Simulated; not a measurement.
All-electron atom: the lanthanum ion La19+ in [Ar] 3d10 4s1 4p6 4d3 (not the ground configuration). All-electron calculation, Dirac Kohn-Sham, LDA (Slater exchange, Perdew-Wang correlation), spin-unpolarised, spherical densities, finite nucleus; open shells fill j = l - 1/2 first; Fermi nuclear charge, rms radius 4.855 fm. Program: a radial shooting solver on a logarithmic mesh with Libxc functionals.

Normalised radial functions P(r) = r R(r) (large component), r in bohr:

r,3p3/2,4s1/2
0.001151,0.0032,0.0961
0.001308,0.0041,0.1069
0.001499,0.0053,0.1196
0.001703,0.0067,0.1327
0.001936,0.0086,0.1469
0.002218,0.0111,0.1633
0.002521,0.0142,0.1800
0.002888,0.0183,0.1989
0.003283,0.0232,0.2179
0.003731,0.0295,0.2378
0.004274,0.0378,0.2597
0.004858,0.0478,0.2806
0.005566,0.0611,0.3028
0.006326,0.0768,0.3229
0.00719,0.0963,0.3414
0.008237,0.1219,0.3585
0.009362,0.1515,0.3706
0.01073,0.1901,0.3778
0.01219,0.2340,0.3775
0.01385,0.2864,0.3684
0.01587,0.3524,0.3468
0.01804,0.4249,0.3134
0.02067,0.5132,0.2617
0.02349,0.6065,0.1965
0.0267,0.7081,0.1148
0.03059,0.8219,0.0106
0.03477,0.9296,-0.1012
0.03983,1.0368,-0.2291
0.04527,1.1209,-0.3505
0.05145,1.1768,-0.4622
0.05895,1.1898,-0.5562
0.067,1.1430,-0.6061
0.07614,1.0248,-0.6038
0.08724,0.8092,-0.5307
0.09915,0.5175,-0.3889
0.1136,0.1200,-0.1643
0.1291,-0.3173,0.0997
0.1467,-0.7839,0.3845
0.1681,-1.2639,0.6622
0.1911,-1.6501,0.8479
0.2189,-1.9385,0.9106
0.2488,-2.0601,0.8079
0.2828,-2.0241,0.5402
0.324,-1.8284,0.1042
0.3682,-1.5350,-0.3864
0.4218,-1.1669,-0.8984
0.4794,-0.8246,-1.2800
0.5449,-0.5303,-1.4951
0.6243,-0.2961,-1.5107
0.7096,-0.1519,-1.3459
0.8129,-0.0648,-1.0484
0.9239,-0.0250,-0.7335
1.05,-0.0082,-0.4526
1.203,-0.0020,-0.2333
1.367,-0.0004,-0.1070
1.567,-0.0001,-0.0389
1.78,0.0000,-0.0123
2.024,0.0000,-0.0032
2.318,0.0000,-0.0006
2.635,0.0000,-0.0001
3.019,0.0000,0.0000
3.431,0.0000,0.0000

3p3/2: eigenvalue -1558.8 eV, 1 radial node at r = 0.118 bohr, <r> = 0.285 bohr, 90 % of the charge inside 0.426 bohr. 4s1/2: eigenvalue -688.60 eV, 3 radial nodes at r = 0.0310, 0.123, 0.333 bohr, <r> = 0.614 bohr, 90 % of the charge inside 0.873 bohr.

The calculation behind this took 0.09 s of wall time on one thread (processor not recorded).
